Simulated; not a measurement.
All-electron atom: Zr+ in [Kr] 4d2 5s0.5 4f0.5 (fractional occupations, a model configuration).

Method: Dirac Kohn-Sham, PBE, spin-unpolarised, spherical densities, point nucleus; open shells fill j = l - 1/2 first; computed with a radial shooting solver on a logarithmic mesh with Libxc functionals.

Energy parts (hartree):
| part | energy |
|---|---|
| total | -3598.53491 |
| kinetic | 3718.86508 |
| electron-nucleus | -8672.02107 |
| Hartree | 1468.48729 |
| exchange-correlation | -113.86621 |

Orbitals (lengths in bohr, moments of r in powers of bohr; r(90%) holds 90 % of the orbital's charge):
| orbital | occ. | eigenvalue (hartree) | <r> | r(90%) | <r^4> | <r^2> | small-component weight |
|---|---|---|---|---|---|---|---|
| 1s1/2 | 2 | -655.1023 | 0.03706 | 0.0664 | 8.871e-06 | 0.001853 | 2.12e-02 |
| 2s1/2 | 2 | -91.03468 | 0.1623 | 0.251 | 0.001672 | 0.03111 | 4.31e-03 |
| 2p1/2 | 2 | -83.35868 | 0.1387 | 0.227 | 0.001121 | 0.02360 | 4.31e-03 |
| 2p3/2 | 4 | -80.20339 | 0.1430 | 0.233 | 0.001242 | 0.02498 | 4.18e-03 |
| 3s1/2 | 2 | -15.19336 | 0.4583 | 0.679 | 0.09050 | 0.2409 | 1.12e-03 |
| 3p1/2 | 2 | -12.33601 | 0.4549 | 0.690 | 0.09609 | 0.2414 | 1.07e-03 |
| 3p3/2 | 4 | -11.83370 | 0.4654 | 0.705 | 0.1049 | 0.2524 | 1.03e-03 |
| 3d3/2 | 4 | -6.79749 | 0.4504 | 0.725 | 0.1196 | 0.2456 | 9.16e-04 |
| 3d5/2 | 6 | -6.70573 | 0.4540 | 0.730 | 0.1232 | 0.2493 | 9.06e-04 |
| 4s1/2 | 2 | -2.32789 | 1.213 | 1.77 | 4.244 | 1.669 | 2.35e-04 |
| 4p1/2 | 2 | -1.56271 | 1.346 | 2.00 | 6.902 | 2.077 | 1.92e-04 |
| 4p3/2 | 4 | -1.49750 | 1.376 | 2.05 | 7.555 | 2.173 | 1.85e-04 |
| 4d3/2 | 2 | -0.44340 | 2.066 | 3.30 | 51.38 | 5.140 | 8.82e-05 |
| 4d5/2 | 0 | -0.43798 | 2.083 | 3.33 | 53.17 | 5.229 | 8.68e-05 |
| 5s1/2 | 0.5 | -0.41967 | 3.331 | 4.84 | 236.1 | 12.51 | 3.73e-05 |
| 5p1/2 | 0 | -0.27936 | 4.088 | 6.01 | 559.0 | 18.97 | 2.54e-05 |
| 5p3/2 | 0 | -0.27276 | 4.169 | 6.12 | 603.7 | 19.72 | 2.46e-05 |
| 6s1/2 | 0 | -0.14936 | 7.959 | 11.2 | 6849 | 70.37 | 8.52e-06 |
| 5d3/2 | 0 | -0.12393 | 7.476 | 11.0 | 6037 | 63.37 | 9.73e-06 |
| 5d5/2 | 0 | -0.12347 | 7.511 | 11.0 | 6135 | 63.94 | 9.67e-06 |
| 4f5/2 | 0.5 | -0.07552 | 9.925 | 14.3 | 17620 | 109.8 | 2.86e-06 |
| 4f7/2 | 0 | -0.07552 | 9.925 | 14.3 | 17630 | 109.8 | 2.86e-06 |

The highest occupied level is 4f5/2 at -2.055 eV. The configuration is held as typed, so some empty levels lie below it. Summed over all electrons, <r^2> = 92.28 bohr^2, which gives a Langevin (diamagnetic) susceptibility term of -73.1 x 10^-6 cm^3/mol. The density falls to 0.001 e/bohr^3 at r = 4.15 bohr.

Time and hardware: the calculation behind this took 0.23 s on one thread (processor not recorded).
